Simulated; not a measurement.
Spin states of ZrC, started linear. Each multiplicity (1, 3, 5) was relaxed separately from this start (or a copy with other small noise):

```xyz
2

Zr    -0.0118     0.0146    -1.2759
C      0.0118    -0.0146     1.2759
```

Charge 0. Energies are electronic, without zero-point terms. Only these multiplicities were tried. The multiplicity alone is fixed; the spatial state is the one that the search reached.

Results with B3LYP (VWN5)/def2-TZVP with def2 ECPs (unrestricted):

| state | ΔE (kcal/mol) | <S²> | point group | bonding | Hessian |
|---|---|---|---|---|---|
| broken-symmetry M_S = 0 state | 1.5 | 0.97 | C∞v | same bonds | minimum |
| triplet | 0.0 | 2.00 | C∞v | same bonds | minimum |
| quintet | 20.8 | 6.00 | C∞v | same bonds | minimum |

- broken-symmetry M_S = 0 state: Distances (Å): Zr1–C2 1.789.
- triplet: Bonds (Å): Zr1–C2 1.800.
- quintet: Distances (Å): Zr1–C2 1.947.

Spin–orbit coupling is left out, which matters for heavy atoms.
broken-symmetry M_S = 0 state: With <S²> = 0.97, this M_S = 0 solution mixes singlet and triplet and is not a pure singlet.
